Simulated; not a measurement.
Reaction (redistribution): `C[Si](F)([SiH3])S` + `B[S][GeH3]` → `B[Si](C)(F)[SiH3]` + `S[S][GeH3]`

Computed with an electronic-structure code on PBE0-D4/def2-TZVP structures; ΔE is electronic, products minus reactants. CCSD(T)/CBS is the MP2 limit (def2-TZVPP, def2-QZVPP) plus CCSD(T) − MP2 in def2-TZVPP, frozen cores. Functionals use def2-TZVPP. For Ge outer-core shells are correlated without core-valence functions, which leaves a few kJ/mol of doubt a bond. Scalar relativity is left out up to krypton. One conformer a species, not always the lowest.

`C[Si](F)([SiH3])S`:

Cartesian coordinates in Å:
```
C 0.519 -1.290 1.280
Si -0.264 -0.531 -0.221
F -1.758 -1.110 -0.356
Si -0.421 1.805 -0.200
S 0.915 -1.144 -1.890
H -0.083 -1.082 2.168
H 0.597 -2.374 1.166
H 1.521 -0.885 1.439
H 0.923 2.380 0.079
H -0.878 2.280 -1.534
H -1.375 2.283 0.837
H 0.304 -0.330 -2.767
```

`B[S][GeH3]`:

```xyz
8

B     1.686   -0.482    0.032
S     0.410   -0.417    1.255
Ge   -1.307    0.358    0.040
H     1.492   -0.155   -1.101
H     2.754   -0.870    0.396
H    -0.934    1.736   -0.520
H    -2.505    0.462    0.992
H    -1.596   -0.632   -1.095
```

`B[Si](C)(F)[SiH3]`:

```xyz
13

B     0.790    1.918    0.067
Si    0.593   -0.056    0.227
C     0.772   -0.993   -1.381
F     1.626   -0.706    1.287
Si   -1.587   -0.367    1.090
H     1.434    2.582    0.824
H     0.156    2.493   -0.771
H     0.064   -0.609   -2.119
H     1.781   -0.884   -1.786
H     0.576   -2.057   -1.234
H    -2.586    0.077    0.078
H    -1.806    0.410    2.339
H    -1.814   -1.809    1.380
```

`S[S][GeH3]`:

```xyz
7

S     1.734    1.141   -0.844
S    -0.273    0.875   -1.213
Ge   -0.697   -0.760    0.249
H     1.632    2.057    0.138
H    -0.433   -0.234    1.668
H    -2.179   -1.124    0.064
H     0.215   -1.954   -0.061
```

(1) Is it downhill or uphill in electronic energy at CCSD(T)/CBS, and by how much? (An estimate is asked.)

(2) What do these levels give: ωB97M-V, B2PLYP, PBE, PBE0, HF/def2-TZVPP, HF/def2-QZVPP? (Best estimate.)

Largest T1 diagnostic among the species: 0.014.

Results:

(1) The program gave: Uphill: ΔE = +233.5 kJ/mol.

(2) The calculation gave: ωB97M-V 234.7, B2PLYP 233.6, PBE 222.1, PBE0 228.2, HF/def2-TZVPP 229.3, HF/def2-QZVPP 228.2 kJ/mol.

In def2-TZVPP, CCSD(T) changes the Hartree–Fock value by +8.3 kJ/mol (the triples alone add +2.3 kJ/mol) and MP2 changes it by +20.2 kJ/mol. From PBE to PBE0 (25 % exact exchange), in def2-TZVPP and without D4, ΔE moves by +6.1 kJ/mol.

Wall-clock times of runs on species here (7 to 13 atoms): PBE0-D4/def2-TZVPP single point (4 runs), 3.5 to 11 s each on 2 to 4 threads; wB97M-V/def2-TZVPP single point (4 runs), 14 to 36 s each on 2 to 4 threads; B97M-V/def2-TZVPP single point (2 runs), 12 to 19 s each on 2 threads; PBE0-D4/def2-TZVP relaxation (4 runs), 47 s to 2.2 min each on 2 to 4 threads; PBE0-D4/def2-TZVP vibrational analysis (2 runs), 1.7 to 3.4 min each on 2 threads; CCSD(T)/def2-TZVPP single point (4 runs), 71 s to 3.9 min each on 2 to 4 threads. They ran on various Arm Neoverse and Intel Xeon processors. The hosts were shared, so the times are rough. The program was a development build.
